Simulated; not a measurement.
`NC(S)[SeH]`, relaxed with RKS PBE-D4/def2-SVP from a rough embedded geometry. The force threshold is 0.03 eV/Å; the program also tests the step.

Charge 0, multiplicity 1.

Start:

```xyz
9

N    -1.338   -0.152    0.080
C    -0.026    0.305    0.333
S     0.457    1.433   -1.011
Se    1.242   -1.098    0.504
H    -1.340   -0.780   -0.817
H    -1.638   -0.863    0.860
H    -0.042    0.876    1.320
H     1.626    1.845   -0.301
H     1.059   -1.568   -0.969
```

```
step  energy (eV)  largest force (eV/Å)  largest move (Å)
   1  -78761.7745                 2.547             0.000
   2  -78762.1933                 1.646             0.165
   3  -78762.2930                 0.614             0.095
   4  -78762.3206                 0.481             0.105
   5  -78762.3222                 0.718             0.200
   6  -78762.3249                 0.620             0.143
   7  -78762.3478                 0.135             0.133
   8  -78762.3497                 0.060             0.037
   9  -78762.3498                 0.034             0.018
  10  -78762.3501                 0.026             0.017
```

End:

```xyz
9

N    -1.402   -0.159    0.078
C    -0.093    0.290    0.392
S     0.334    1.573   -0.851
Se    1.385   -1.132    0.564
H    -1.439   -0.623   -0.837
H    -1.773   -0.795    0.792
H    -0.081    0.725    1.412
H     1.679    1.519   -0.651
H     1.390   -1.398   -0.898
```

Hardware: 4 threads of an Arm Neoverse V2 on a shared host. Wall time 10 s, peak host memory 0.16 GiB.
